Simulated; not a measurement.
The numbers below are computed, except where a source is named.
Species: Mt98+. Configuration: [Ne] 3s1.

Code: a radial shooting solver on a logarithmic mesh with Libxc functionals. Model: scalar-relativistic Kohn-Sham, r2SCAN, spin-polarised, spherical densities, finite nucleus; open shells are filled with parallel spins first (spin-orbit coupling, left out, can overturn this in heavy ions); meta-GGA in the generalised Kohn-Sham scheme; Fermi nuclear charge, rms radius 6.02 fm (estimated from 0.836 A^(1/3) + 0.57 fm).

Energy parts (eV):
| part | energy |
|---|---|
| total | -759632.56 |
| kinetic | 1080762.08 |
| electron-nucleus | -1873784.65 |
| Hartree | 40100.35 |
| exchange-correlation | -6710.34 |

Orbitals (lengths in bohr, moments of r in powers of bohr):
orbital  occ.  eigenvalue (eV)      <r^4>      <r^2>
1s up       1        -190001.5  7.374e-08  0.0001545
1s down     1        -189991.4  7.374e-08  0.0001545
2s up       1        -46718.56  8.713e-06   0.002208
2s down     1        -46709.58  8.702e-06   0.002208
2p up       3        -38293.86  9.729e-06   0.002206
2p down     3        -38284.37  9.698e-06   0.002204
3s up       1        -18901.52  0.0002461    0.01287
3s down     0        -18803.06  0.0002467    0.01288

The highest occupied level is 3s up at -18901.5 eV. For comparison, the ionisation energy in NIST's Atomic Spectra Database is 18900 eV (theoretical). In exact Kohn-Sham theory the highest level is minus the ionisation energy, but local and semilocal functionals leave it too shallow, through self-interaction and a potential that decays too fast; potentials with the right tail come closer. The density falls to 0.001 e/bohr^3 at r = 0.32 bohr. Summed over all electrons, <r^2> = 0.03083 bohr^2, which gives a Langevin (diamagnetic) susceptibility term of -0.0244 x 10^-6 cm^3/mol. The spin density at the nucleus is 611831 e/bohr^3 (1s 2506, 2s 787, 3s 608538).

Run time: the calculation behind this took 0.1 s (wall time) on one thread (processor not recorded).
